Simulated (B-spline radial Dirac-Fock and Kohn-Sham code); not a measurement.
**Pu²⁺: eigenvalues, ΔSCF and the reference**

System: the Pu²⁺ ion, configuration [Rn] 5f6.

The density-functional columns are spherical, spin-unpolarised Dirac-Kohn-Sham results without Breit or QED terms: −ε is minus the orbital energy of the initial state and ΔSCF the difference of two total energies. The reference in the last column comes from Dirac-Fock ΔSCF + Breit + QED. All numbers are from a radial B-spline solver, in eV; a selection of levels is shown. The Kohn-Sham columns are given as differences from the reference. For the 1s level of heavy atoms much of the gap between ΔSCF and the reference is the Breit and QED part, -794.1 eV here; for other levels the error of the functional can be larger.

```tsv
level	PBE −ε − DF	PBE ΔSCF − DF	LDA −ε − DF	LDA ΔSCF − DF	Dirac-Fock
K	+83.8	+884.3	-4.7	+792.5	121798.5
L1	-169.5	-16.7	-184.1	-31.0	23130.4
L2	-99.4	+102.5	-106.8	+95.2	22283.6
L3	-149.8	+4.1	-152.8	+1.3	18073.2
M1	-112.9	-67.4	-116.8	-71.2	5957.8
M2	-89.5	-39.8	-91.2	-41.4	5574.6
M3	-92.8	-50.8	-93.4	-51.3	4590.7
M4	-68.5	-17.2	-68.3	-17.0	3990.9
M5	-71.8	-23.1	-71.5	-22.7	3796.2
N1	-67.3	-47.5	-69.2	-49.3	1583.5
N2	-57.3	-37.3	-58.2	-38.2	1409.1
N3	-55.9	-38.0	-56.8	-38.9	1147.5
N4	-41.6	-23.5	-41.7	-23.6	870.0
N5	-41.4	-23.8	-41.5	-23.9	822.3
N6	-20.5	-2.1	-20.1	-1.7	455.2
N7	-20.9	-2.8	-20.5	-2.3	443.0
O1	-26.0	-16.1	-25.7	-15.8	374.1
O2	-20.3	-10.7	-19.9	-10.2	303.5
O3	-21.0	-12.1	-21.0	-12.1	241.0
O4	-10.4	-2.1	-10.2	-1.9	134.7
O5	-10.4	-2.3	-10.3	-2.2	125.3
O6,7	-3.2	+3.2	-2.9	+3.4	18.26
P1	-8.2	-1.9	-7.9	-1.6	70.21
P2	-4.6	+1.3	-4.3	+1.7	47.86
P3	-4.2	+1.3	-3.9	+1.5	37.48
```

Values without a named source are computed, but for edge energies of neutral atoms, which are taken from tables.
